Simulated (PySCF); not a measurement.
Species: C4H7F3O.
Structure used (GFN2-xTB), in Å, numbered top down from 1:
```xyz
15
C4H7F3O angstrom
C     -2.5790    0.0016    0.2172
O     -1.3592   -0.6051   -0.1302
C     -0.2406    0.1662    0.2276
C      1.0108   -0.5993   -0.2020
C      2.2657    0.1674    0.1494
F      2.3763    0.3978    1.4672
F      2.3188    1.3685   -0.4473
F      3.3769   -0.4876   -0.2160
H     -3.3631   -0.6789   -0.1063
H     -2.6998    0.9679   -0.2871
H     -2.6511    0.1568    1.3003
H     -0.2225    0.3360    1.3159
H     -0.2737    1.1471   -0.2726
H      0.9940   -0.7633   -1.2801
H      1.0419   -1.5671    0.2997
```

Computed with B3LYP/def2-SVPD in PySCF (dipole) on a GFN2-xTB geometry, gas phase.

Masses are those of the commonest isotopes; rigid-rotor values at the optimised geometry. The values belong to one conformer with, in the numbering `[CH3:1][O:2][CH2:3][CH2:4][C:5]([F:6])([F:7])[F:8]`, C1–O2–C3–C4 180°, O2–C3–C4–C5 180°.

Problem. What are A, B and C (GHz)?

Solution. Ia = 105.25, Ib = 558.96, Ic = 567.03 u·Å²; 505379 MHz·u·Å²/I gives 4802, 904.1 and 891.3 MHz, that is A = 4.8018, B = 0.9041, C = 0.8913 GHz.

Problem. Classify the top.

Solution. A near-prolate asymmetric top; Ray's κ = -0.993.

Problem. Is it planar, by Δ = Ic − Ia − Ib?

Solution. Not planar: Δ = Ic − Ia − Ib = -97.18 u·Å². For a rigid frame Δ = −2 Σ m c², so Σ m c² = 48.59 u·Å² lies off the ab plane: 4.79 from hydrogen and 43.80 from heavier atoms. The atom farthest from that plane is 1.08 Å away.

Problem. Give the other two planar moments, Paa and Pbb, and the rms extents of the mass along the axes.

Solution. Paa = Σ m a² = (Ib + Ic − Ia)/2 = 510.37 and Pbb = Σ m b² = (Ia + Ic − Ib)/2 = 56.66 u·Å². With the mass M = 128.04 u, the rms extents √(P/M) along a, b and c are 2.00, 0.67, 0.62 Å.

Problem. Predict some low-J microwave lines.

Solution. The dipole components are |μa| = 2.34 D, |μb| = 0.23 D, |μc| = 0.00 D; the mirror of this Cs structure is the ab plane, so μc vanishes by symmetry and there are no c-type lines. Intensities carry the squares of the components, which stand as 1.00 : 0.01 (a : b). Some lines, for components of 0.1 D or more:

```
type  branch         J(Ka,Kc)    MHz  lower level (cm⁻¹)
   b       R  4(0,4) ← 3(1,3)   3316               0.488
   a       R  2(0,2) ← 1(0,1)   3591               0.060
   a       R  2(1,1) ← 1(1,0)   3604               0.190
   b       Q  1(1,0) ← 1(0,1)   3911               0.060
   a       R  3(1,3) ← 2(1,2)   5367               0.309
   a       R  3(1,2) ← 2(1,1)   5406               0.311
   a       R  4(1,4) ← 3(1,3)   7156               0.488
   a       R  4(0,4) ← 3(0,3)   7181               0.359
   a       R  4(3,2) ← 3(3,1)   7182               1.531
   a       R  4(3,1) ← 3(3,0)   7182               1.531
   b       R  3(1,3) ← 2(0,2)   9252               0.180
   b       Q  4(2,2) ← 4(1,3)  11648               0.731
   b       Q  4(2,3) ← 4(1,4)  11777               0.727
   b       R  2(2,1) ← 1(1,0)  15297               0.190
   b       R  2(2,0) ← 1(1,1)  15309               0.190
   b       R  3(3,1) ← 2(2,0)  24907               0.701
   b       R  4(3,2) ← 3(2,1)  26702               0.880
   b       R  4(3,1) ← 3(2,2)  26702               0.880
   b       Q  4(4,0) ← 4(3,1)  27328               1.771
   b       Q  4(4,1) ← 4(3,2)  27328               1.771
   b       R  4(4,1) ← 3(3,0)  34510               1.531
```

Whether it is a minimum is left open (no frequencies). Zero-point vibration and centrifugal distortion are left out. A rigid rotor knows nothing of internal rotation, which can split or shift real lines.

Timing: the TDDFT B3LYP/def2-SVPD run behind this (15 atoms in its input) took 37 s of wall time on one thread (processor not recorded).
